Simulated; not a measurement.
The gradient vanishes at this geometry of SiHF.

```xyz
3

Si     0.2394    -0.1355     0.6374
H     -0.7095    -0.9478    -0.2444
F      0.4701     1.0833    -0.3930
```
Charge 0, spin multiplicity 1.

**Question.** A frequency calculation with frozen-core CCSD(T)/def2-TZVP, restricted follows. What does it show?

**Answer.** Minimum. Vibrational wavenumbers (cm⁻¹): 859, 885, 2022.
